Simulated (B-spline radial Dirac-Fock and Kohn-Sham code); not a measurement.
Method: Dirac-Fock ΔSCF + Breit + QED. Computed with a B-spline atomic structure program. Free neutral atoms.

Task: Order these X-ray lines by photon energy, lowest first.
A. Pm Lγ3
B. At Lβ5
C. Tm Lβ3
D. Cu Kα1
E. Bi Lα2
F. Gd Lβ15

Result: F (7091.0 eV), A (7186.3 eV), D (8047.2 eV), C (8237.8 eV), E (10729.4 eV), B (14170.2 eV).
